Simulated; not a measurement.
Results of a calculation; reference values are marked as such.
Q: The uranium ion U12+ is in [Hg]. Code: a radial shooting solver on a logarithmic mesh with Libxc functionals. Model: scalar-relativistic Kohn-Sham, PBE, spin-polarised, spherical densities, finite nucleus; Fermi nuclear charge, rms radius of each element as measured or else 0.836 A^(1/3) + 0.57 fm. Open shells are filled with parallel spins first. One electron is removed from 5p, 5d, 5s, 6s in turn, with full relaxation. Which removal costs least, and what does each cost?

A: 6s 213.76 eV; 5d 286.63 eV; 5p 398.91 eV; 5s 504.03 eV. The 6s electron leaves first.

Cost: 5 timed runs behind this needed 0.37 to 0.38 s of wall time each (median 0.37 s), on one thread (processor not recorded).
